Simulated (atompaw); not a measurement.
## PBE PAW (atompaw) dataset for Ru (Z = 44), scalar-relativistic all-electron reference.

The input file (atompaw 4.2.0.5):

```
Ru 44
GGA-PBE scalarrelativistic loggrid 1500 logderivrange -2 5 176
5 5 4 0 0 0
5 0 1
5 1 0
4 2 7
0 0 0
c
c
c
c
v
c
c
c
v
c
v
2
3.00 2.40 2.30 2.30
y
1.8
n
y
2.35
n
y
0.15
n
custom polynom vanderbiltortho sinc
3 0 troulliermartins
3.00
3.00
3.00
3.00
1.35
1.35
PWSCFOUT
UPFDX 0.0125d0 UPFXMIN -7.d0 UPFZMESH 44.d0
END
```

Command:

```bash
atompaw < Ru.input > Ru.log
```

Resulting log (summary file):

```
[... start of the log left out ...]
   Valence                  :     -289.13887578381610

 PAW parameters:
       lmax =            2
         rc =    3.0244073570645660
        irc =         1120
   rc_shape =    2.4171831935594486
    rc_vloc =    2.3152182051012464
    rc_core =    2.3152182051012464
   Vloc: Norm-conserving Troullier-Martins with l= 3;e=   0.0000E+00
   Projector type: polynomial pseudization + Vanderbilt ortho.
   Sinc^2 compensation charge shape zeroed at   2.4172E+00

 Number of basis functions     6
 No.   n  nodes  l      Energy         Cp coeff         Occ
  1    5    4    0   -0.3116143E+00  0.3829853E+02  0.1000000E+01
  2  999    5    0    0.1800000E+01  0.5325840E+00  0.0000000E+00
  3    5    3    1   -0.6704670E-01  0.1463924E+03  0.0000000E+00
  4  999    4    1    0.2350000E+01  0.1318404E+00  0.0000000E+00
  5    4    1    2   -0.3823686E+00  0.1068867E+03  0.7000000E+01
  6  999    2    2    0.1500000E+00  0.6412800E+01  0.0000000E+00

 Eigenvalues of overlap operator (in the basis of projectors):
    1       -6.56236910E-03
    2        9.47275627E-03
    3        5.54012937E-01
    4        1.27402137E+02
    5        4.14147684E+02
    6        1.78040813E+03

The overlap operator has at least one negative eigenvalue!
It might be not positive definite...
Program is stopping.
This probably means that your projectors are too similar
or that your PAW basis is incomplete.
Advice: try to change your input parameters (f.i. : reference energies).
```

The run stopped because the overlap operator built from these waves and projectors is not positive definite.

The run took about 3.2 s on one core of a shared server CPU.
